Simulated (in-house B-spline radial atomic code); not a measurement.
Whole-atom quantities along the 16-electron series, configuration [Ne] 3s2 3p4. Breit and QED terms are first order and not part of the total energy; the density at the nucleus is averaged over the nuclear charge. Computed with a B-spline radial code for spherical atoms: Dirac-Hartree-Fock, average of the configuration, finite nuclei.

```csv
ion,Z,E/Z² (Eh),Σ<r²> (bohr²),n(0)/Z³ (bohr⁻³),Lamb diamagnetic shielding (ppm),repulsion over attraction,Breit energy (eV),self-energy (eV),vacuum polarisation (eV),Dirac less non-relativistic energy (Eh)
Lu55+,71,-2.2636,0.31251,2.8689,6372.48,0.042134,337.95,323.95,-56.165,-688.14
Hf56+,72,-2.2711,0.30185,2.9852,6494.54,0.041493,353.88,341.5,-60.076,-732.13
Ta57+,73,-2.2786,0.29168,3.103,6618.2,0.040867,370.36,359.83,-64.225,-778.37
W58+,74,-2.2861,0.28197,3.2247,6743.56,0.040256,387.39,378.97,-68.629,-826.93
Re59+,75,-2.2938,0.27268,3.3553,6870.69,0.039657,404.99,398.96,-73.309,-877.95
Os60+,76,-2.3014,0.2638,3.4839,6999.61,0.039073,423.18,419.83,-78.267,-931.48
Ir61+,77,-2.3092,0.2553,3.632,7130.51,0.0385,441.97,441.6,-83.549,-987.7
Pt62+,78,-2.317,0.24716,3.7796,7263.34,0.037939,461.37,464.33,-89.147,-1046.65
Au63+,79,-2.3248,0.23936,3.9391,7398.27,0.03739,481.41,488.05,-95.096,-1108.48
Hg64+,80,-2.3328,0.23188,4.102,7535.31,0.036852,502.09,512.81,-101.41,-1173.27
Tl65+,81,-2.3408,0.2247,4.2791,7674.63,0.036325,523.44,538.65,-108.12,-1241.2
Pb66+,82,-2.349,0.21781,4.4612,7816.25,0.035808,545.48,565.62,-115.24,-1312.35
Bi67+,83,-2.3572,0.21119,4.6552,7960.31,0.0353,568.22,593.77,-122.8,-1386.88
Po68+,84,-2.3655,0.20482,4.8514,8106.85,0.034802,591.68,623.14,-130.82,-1464.87
At69+,85,-2.374,0.1987,5.0862,8256.25,0.034312,615.89,653.77,-139.4,-1546.66
Rn70+,86,-2.3825,0.19282,5.2554,8407.78,0.033833,640.83,685.72,-148.35,-1631.84
Fr71+,87,-2.3912,0.18715,5.5018,8562.71,0.033361,666.6,719.06,-158.01,-1721.32
```

Question: With what power of Z does the column «Dirac less non-relativistic energy (Eh)» change over this range?

Answer: A fit of the logarithm of its size against log Z from Z = 71 to 87 has slope 4.51. An unscreened hydrogenic electron would give 4 at low Z; screening and relativity both raise the apparent power.

Cost: 34 timed runs behind this took 0.03 to 0.6 s of wall time each (median 0.17 s), on one thread (processor not recorded).
